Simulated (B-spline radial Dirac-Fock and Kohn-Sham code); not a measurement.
**Atomic SCF run for Fm**

ΔSCF core binding energies without Breit or QED terms, calculated with a radial B-spline solver. Keys: rel is the Hamiltonian (dirac, or spin-free x2c and nr, where L3 and M5 stand for the whole 2p and 3d shells), method is hf or an exchange,correlation pair (spin-unpolarised, also for the hole states), nuc the nuclear model, radius_factor scales its radius, rmax is the box in bohr, h the logarithmic mesh step, order the B-spline order, points the quadrature points per cell, c_factor scales the speed of light, and damp, ndamp, maxit and tol steer the iteration. The run stops when the commutator error falls below 10·tol·max(1, Z/10), or the numerical noise floor, and the energy has settled to about 1e-8 Ha; the virial ratio is −V/T.

Input (task.json):

```json
{"items": [{"Z": 100, "q": 0, "cfg": [[1, 0, 2], [2, 0, 2], [2, 1, 6], [3, 0, 2], [3, 1, 6], [3, 2, 10], [4, 0, 2], [4, 1, 6], [4, 2, 10], [4, 3, 14], [5, 0, 2], [5, 1, 6], [5, 2, 10], [5, 3, 12], [6, 0, 2], [6, 1, 6], [7, 0, 2]], "A": 257, "rrms": 5.8852, "do": "settings", "holes": ["K", "L3", "M5"],
  "settings": [{"rel": "dirac", "method": "b88,lyp", "nuc": "fermi", "radius_factor": 1.0, "rmax": 45.0, "h": 0.3, "order": 8, "points": 10, "c_factor": 1.0, "maxit": 60, "damp": 0.5, "ndamp": 3, "tol": 1e-08}]}]}
```

Command: `python xray2_run.py task.json out`

Ground-state iterations:

```
iter   energy (Ha)        error
   1   -34879.62286338  4.81e+00
   2   -34820.76998712  9.29e-01
   3   -34869.04727018  8.13e-01
   4   -34881.93657392  1.94e-01
   5   -34882.04202444  2.06e-01
   6   -34862.37301294  5.31e-01
   7   -34882.56208457  3.27e-02
   8   -34882.58480113  2.15e-02
   9   -34882.60197112  3.56e-03
  10   -34882.60232187  3.98e-04
  11   -34882.60232548  3.80e-05
  12   -34882.60232553  2.56e-06
  13   -34882.60232553  1.09e-07
```

The ground state converged in 13 iterations, with total energy -34882.60233 Ha, virial ratio 1.77699 and highest orbital energy -3.77 eV. ΔSCF binding energies: K (1s) 143038.2 eV, L3 (2p3/2) 20886.6 eV, M5 (3d5/2) 4472.9 eV.
